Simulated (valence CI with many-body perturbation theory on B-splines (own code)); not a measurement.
# Th⁸⁺: what the settings do

Computed by valence CI with perturbative core correlation (CI+MBPT): four valence electrons over a frozen Dirac-Fock core [Xe] 4f14 5d10, a basis of 5 s, 5 p, 5 d, 5 f, 2 g functions for each j, with the one-electron correlation potential Σ1, the two-electron term Σ2, the three-electron term Σ3, Breit, model QED; selected CI, second order for the rest, scaled by the run's own slope (own B-spline code, finite nucleus).

No measured levels were compared; by estimate levels hold to about 250 cm⁻¹ or 0.2 % of their energy and the worst to 1 %, as in measured heavy ions of charge 2 to 7; those with d or f electrons hold less well.

The reference run has the lowest level (6s^2 6p1/2^2) J=0 and an ionisation energy of 119.127 eV. Its largest variational space holds 10000 state functions.

Levels are named by their leading jj configuration (3d3/2^4 stands for four electrons in 3d with j = 3/2), which in mixed levels can hold well under half, so a name can repeat and another be missing. Letters in brackets count levels of one name in rising energy.

Changed runs:
A. factor on the speed of light 1 → 100; QED terms on → off
B. hole-hole ladder in Σ2 on → off; cutoff of virtual states (hartree) 16200 → 8000
C. three-electron term on → off
D. highest l in the core sums 6 → 1 (bad on purpose)

Excitation energies of the reference run in cm⁻¹, and shifts in cm⁻¹:

```csv
Level,Reference,A,B,C,D
(6s^2 6p1/2 6p3/2) J=1,73852,-73851,-36,-223,-3043
(6s^2 6p1/2 6p3/2) J=2,80711,,-29,-388,-2927
(6s^2 6p3/2^2) J=2,159934,,-50,-495,-5622
(5f5/2 6s^2 6p1/2) J=3,175990,,-39,+44,+7935
(6s^2 6p3/2^2) J=0,178570,-150064,-34,-168,-5150
(5f7/2 6s^2 6p1/2) J=3,185776,,-46,-17,+6865
(5f5/2 6s^2 6p1/2) J=2,186648,-131532,-32,+434,+7383
(5f7/2 6s^2 6p1/2) J=4,188420,,-26,+410,+6966
(6s 6p1/2^2 6p3/2) J=2,219358,-129587,-113,-179,-7069
(6s 6p1/2^2 6p3/2) J=1,242124,-124471,-85,-132,-3871
(5f5/2 6s^2 6p3/2) J=3,256574,,-59,-316,+4294
(5f7/2 6s^2 6p3/2) J=4 [a],261231,,-63,-64,+4032
Ionisation energy (eV),119.127,-8.879,-0.011,+0.013,-1.594
```

A blank means that the level has no clear partner in that run.

Time and hardware: 5 timed runs behind this took 69 s to 2.4 min of wall time each (median 2.3 min), on one thread of Arm Neoverse N1. The hosts were shared, so the times are rough.
